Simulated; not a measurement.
Reactions of C2H7AlOSi, SMILES `[OH][Al]1[CH2][CH]1[SiH3]`.

Program: an electronic-structure code. Geometries: PBE0-D4/def2-TZVP. ΔE: electronic, gas phase. CBS: MP2 limit from def2 TZ/QZ plus the TZ coupled-cluster correction, frozen cores. This one scheme is used for every species, atoms too. DFT in def2-TZVPP. B3LYP here is the variant with VWN-RPA as its local correlation; programs differ in this. No spin–orbit coupling; open shells (•) take unrestricted orbitals. Spin–orbit coupling would lower the free atoms: a little for Al, C, O, Si. One conformer a species, not always the lowest. Close contacts that the SMILES don't draw, and that count in the energies: H···Al 1.90 Å in `[OH][Al]1[CH2][CH]1[SiH3]`.

```
                                                                                         reaction  CCSD/CBS(def2) (eV)  B3LYP-D4 (eV)  ωB97M-V (eV)
`[OH][Al]1[CH2][CH]1[SiH3]` + `[OH][AlH][CH2]F` → `F[CH2][AlH][O][SiH3]` + `[OH][Al]1[CH2][CH2]1`                -0.88          -0.91         -0.80
                                       `[OH][Al]1[CH2][CH]1[SiH3]` → Al• + 2 C• + 7 H• + O• + Si•                43.30          43.63         44.00
`[OH][Al]1[CH2][CH]1[SiH3]` + `C[O][AlH][NH2]` → `C[O][Al]([NH2])[SiH3]` + `[OH][Al]1[CH2][CH2]1`                 0.17           0.11          0.25
               `[OH][Al]1[CH2][CH]1[SiH3]` + `FC1NCO1` → `FC1OCN1[SiH3]` + `[OH][Al]1[CH2][CH2]1`                -0.26          -0.32         -0.21
                                             `[OH][Al]1[CH2][CH]1[SiH3]` → `C=[C]([AlH2])[SiH2]O`                -0.30          -0.39         -0.20
                                  `[OH][Al]1[CH2][CH]1[SiH3]` → `[OH][Al]1[CH2][CH2]1` + `[SiH2]`                 2.65           2.61          2.69
```

Q: Give the CCSD(T)/CBS values in the same order. (Best estimate.)

A: the program gave: -0.81, 43.96, 0.20, -0.21, -0.24, 2.74 eV.

Largest T1 diagnostic: 0.018, for Al•.

Wall-clock times of runs on species here (3 to 13 atoms): PBE0-D4/def2-TZVPP single point (10 runs), 0.25 to 5.5 s each on 2 to 4 threads; B97M-V/def2-TZVPP single point (6 runs), 0.65 to 17 s each on 2 to 4 threads; PBE0-D4/def2-TZVP relaxation (10 runs), 1.3 s to 2.8 min each on 2 to 4 threads; CCSD(T)/def2-TZVPP single point (10 runs), 0.35 s to 6 min each on 2 to 4 threads, plus one NVIDIA H100 GPU for one of the runs. They ran on various AMD EPYC, Arm Neoverse and Intel Xeon processors (where recorded). Some hosts and some GPUs were shared, so the times are rough. The program was a development build.
